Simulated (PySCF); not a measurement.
IIn, charge -1, doublet, geometry from GFN2-xTB (such geometries of metal compounds can be far from the true shape) (a state made from the parent by changing its charge; the spin is typed, not shown lowest) (core potentials on I, In). Base run: PySCF with HF/def2-SVP.

Input for PySCF:
```python
from pyscf import gto, scf

mol = gto.Mole()
mol.atom = '''
    In   -0.00000000   -0.00000000   -1.55479354
    I     0.00000000    0.00000000    1.43745064
'''
mol.basis = 'def2-svp'
mol.ecp = {'I': 'def2-svp', 'In': 'def2-svp'}
mol.charge = -1
mol.spin = 1
mol.verbose = 4
mol.build()

mf = scf.UHF(mol)
mf.kernel()
mf.analyze()
```

Each row names what was changed in the base input (with any setting that the change needs).

| change | ΔE vs base (kcal/mol) | <S^2> | SCF cycles |
|---|---|---|---|
| base | 0.000 | 0.762 | 14 |
| charge = -1; multiplicity = 6; reference = restricted open-shell | 149.1 | 8.750 | 10 |
| charge = 0; multiplicity = 3 | 62.11 | 2.052 | 15 |
| charge = -1; multiplicity = 4; reference = restricted open-shell | 45.11 | 3.750 | 12 |
| charge = 1; multiplicity = 2 | 188.2 | 0.810 | 16 |
| charge = -2; multiplicity = 1 | 131.6 | 0.000 | 11 |
| reference = restricted open-shell | 1.58 | 0.750 | 11 |
| charge = -1; multiplicity = 6 | 145.3 | 8.762 | 10 |
| charge = -1; multiplicity = 4 | 43.50 | 3.758 | 14 |
| charge = 0; multiplicity = 1 | 6.01 | 0.000 | 11 |

Open shells are given as the SCF converged; they aren't shown to be the lowest states, and a large step between rows can be another state.

All states are at the same geometry, so the differences are vertical. Another spin state of an ion may lie lower. Anions depend strongly on diffuse functions, and one that lies above the neutral species isn't bound at this level. A row whose <S^2> is well above S(S+1) is a mixture of spin states.
